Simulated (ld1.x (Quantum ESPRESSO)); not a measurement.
# Hf (Z = 72) ultrasoft: all-electron and pseudo phase curves

| Quantity | Value |
| --- | --- |
| Element | Hf |
| Generator | ld1.x (Quantum ESPRESSO) 7.5 |
| Type | ultrasoft |
| Functional | PBEsol |
| Relativity | scalar-relativistic |
| Frozen core | [Kr] 4d10 4f14 |
| Valence charge | 12 |
| Reference configuration | 5s2 5p6 5d2 6s0.5 6p0 (charge +1.5) |
| Partial waves | 5s (bound): rcut 1.55, rcutus 2.15 bohr; 6s (bound): rcut 1.55, rcutus 2.15 bohr; 5p (bound): rcut 1.75, rcutus 2.30 bohr; 6p (bound, empty): rcut 1.75, rcutus 2.30 bohr; 5d (bound): rcut 1.95, rcutus 2.10 bohr; 5d channel at 1.2 Ry: rcut 1.95, rcutus 2.10 bohr |
| Local potential | all-electron potential smoothed inside 1.75 bohr (lloc = -1) |
| Core correction | none |
| Augmentation charge | built from norm-conserving waves at rcut, not smoothed further |

The phase is arctan(r·u′/u) with u = r·R(r), unwrapped; energies in Ry, scanned from -8 to 5 Ry. A pole is an energy at which the radial function vanishes at the test radius. The pseudo phase is shifted by a multiple of π to meet the all-electron one at the reference energy, and phase errors are pseudo minus all-electron; the curves can meet again beyond the range given. Levels narrower than the energy grid can be missing from the lists of poles.

For each channel, where are the poles, and over which energies does the pseudopotential scatter like the atom?

```tsv
channel	radius (bohr)	reference energy (Ry)	poles, all-electron	poles, pseudo	unbroken range about the reference energy with phases within 0.05 rad	phase error 1 Ry above the reference energy (rad)
s	2.50	-1.04	-5.66, 2.58	-5.70, 2.91	not even at the reference energy	+1.003
p	2.50	-0.66	-3.21, 4.46	-3.23, 1.78	not even at the reference energy	+0.678
d	2.50	-0.95	0.03	-0.40, 0.93	not even at the reference energy	-2.574
```

A Bessel basis up to 400 Ry misses an occupied level by 1.25 Ry, so cutoffs and ghosts were not judged. Its overlap operator is not positive definite in a basis up to 400 Ry (lowest eigenvalue p -0.20, d -0.52), so the file is unfit for use: the generalised eigenproblem breaks down once the basis is large enough, and its test numbers describe a broken file. The potential misses its own reference levels by up to 1.8 eV, so it is not fit for use.

Phases in the p channel:

```
E (Ry)  all-electron  pseudo
 -8.00         1.409   1.344
 -7.76         1.406   1.378
 -7.52         1.402   1.386
 -7.28         1.398   1.388
 -7.04         1.394   1.387
 -6.80         1.389   1.385
 -6.56         1.384   1.382
 -6.32         1.378   1.378
 -6.08         1.371   1.373
 -5.84         1.364   1.367
 -5.60         1.355   1.361
 -5.36         1.346   1.353
 -5.12         1.333   1.342
 -4.88         1.318   1.329
 -4.64         1.298   1.311
 -4.40         1.268   1.284
 -4.16         1.219   1.236
 -3.92         1.111   1.126
 -3.68         0.652   0.549
 -3.44        -1.223  -1.322
 -3.20        -1.575  -1.585
 -2.96        -1.673  -1.663
 -2.72        -1.724  -1.704
 -2.48        -1.760  -1.730
 -2.24        -1.790  -1.751
 -2.00        -1.818  -1.769
 -1.76        -1.846  -1.786
 -1.52        -1.878  -1.803
 -1.28        -1.914  -1.821
 -1.04        -1.957  -1.841
 -0.80        -2.011  -1.863
 -0.56        -2.083  -1.890
 -0.32        -2.182  -1.923
 -0.08        -2.326  -1.967
  0.16        -2.546  -2.031
  0.40        -2.879  -2.133
  0.64        -3.309  -2.330
  0.88        -3.714  -2.822
  1.12        -4.003  -3.808
  1.36        -4.192  -4.388
  1.60        -4.317  -4.617
  1.84        -4.404  -4.737
  2.08        -4.468  -4.814
  2.32        -4.516  -4.874
  2.56        -4.554  -4.926
  2.80        -4.585  -4.974
  3.04        -4.612  -5.025
  3.28        -4.634  -5.079
  3.52        -4.653  -5.141
  3.76        -4.670  -5.215
  4.00        -4.686  -5.305
  4.24        -4.700  -5.420
  4.48        -4.714  -5.570
  4.72        -4.726  -5.764
  4.96        -4.738  -6.008
```

The run behind this took 4.3 s (wall time) on one thread (processor not recorded).
